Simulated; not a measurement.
Lv I, configuration [Rn] 5f14 6d9 7s2 7p4 7d1 (a chosen configuration; the ground configuration is not known). Method: scalar-relativistic Kohn-Sham, LDA (Slater exchange, Perdew-Wang correlation), spin-polarised, spherical densities, finite nucleus; open shells are filled with parallel spins first (spin-orbit coupling, left out, can overturn this in heavy ions); Fermi nuclear charge, rms radius 6.12 fm (estimated from 0.836 A^(1/3) + 0.57 fm); computed with a radial shooting solver on a logarithmic mesh with Libxc functionals.

Unscreened Slater integrals over Kohn-Sham orbitals (eV). They are taken over the spin-up orbitals.

F0(7d,7d): 3.5924
F2(7d,7d): 1.7651
F4(7d,7d): 1.1239
F0(7d,7p): 4.6915
F2(7d,7p): 1.5119
G1(7d,7p): 1.1746
G3(7d,7p): 0.73286
F0(7d,7s): 4.8156
G2(7d,7s): 0.21124
F0(7d,6d): 4.8761
F2(7d,6d): 0.61601
F4(7d,6d): 0.20907
G0(7d,6d): 0.084857
G2(7d,6d): 0.11098
G4(7d,6d): 0.093168
F0(7p,7p): 8.9337
F2(7p,7p): 4.8811
F0(7p,7s): 10.258
G1(7p,7s): 5.0115
F0(7p,6d): 10.872
F2(7p,6d): 3.8100
G1(7p,6d): 1.5382
G3(7p,6d): 1.2859
F0(7s,7s): 12.889
F0(7s,6d): 14.516
G2(7s,6d): 4.7925
F0(6d,6d): 17.756
F2(6d,6d): 9.5791
F4(6d,6d): 6.5093

Derived for the open shells (J is the average intra-shell exchange parameter used in DFT+U). 6d: Racah B = F2/49 - 5 F4/441 = 0.1217 eV, C = 35 F4/441 = 0.5166 eV, C/B = 4.25, F4/F2 = 0.680, J = (F2 + F4)/14 = 1.149 eV. 7p: J = F2/5 = 0.9762 eV. 7d: Racah B = F2/49 - 5 F4/441 = 0.02328 eV, C = 35 F4/441 = 0.08920 eV, C/B = 3.83, F4/F2 = 0.637, J = (F2 + F4)/14 = 0.2064 eV.

Timing: the run behind this took 0.41 s on one thread (processor not recorded).
